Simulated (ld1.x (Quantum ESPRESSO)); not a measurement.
zinc: RRKJ pseudisation with LDA (PZ), scalar-relativistic reference atom.

Zn, norm-conserving RRKJ (Kleinman–Bylander form), made with ld1.x (Quantum ESPRESSO) 7.5 (LDA (PZ), scalar-relativistic). Core [Ar] 3d10, reference 4s2 4p0. Waves: 4s (bound): rc 1.65 bohr; 4p (bound, empty): rc 2.10 bohr; 4d channel at 0.45 Ry: rc 2.00 bohr. Local part: all-electron potential smoothed inside 1.75 bohr (lloc = -1). Core correction: a·sin(br)/r model core, default radius (core density twice the valence density). rho0 = 0.02.

(1) Does the generator finish with these settings?

Answers

(1) No. ld1.x (Quantum ESPRESSO) 7.5 stopped with "compute_chi: n is too large": the Bessel-function wave could not be built (negative determinant in compute_phi), and the routine for χ then failed on it.

The run behind this lasted 0.67 s of wall time on one thread (processor not recorded).
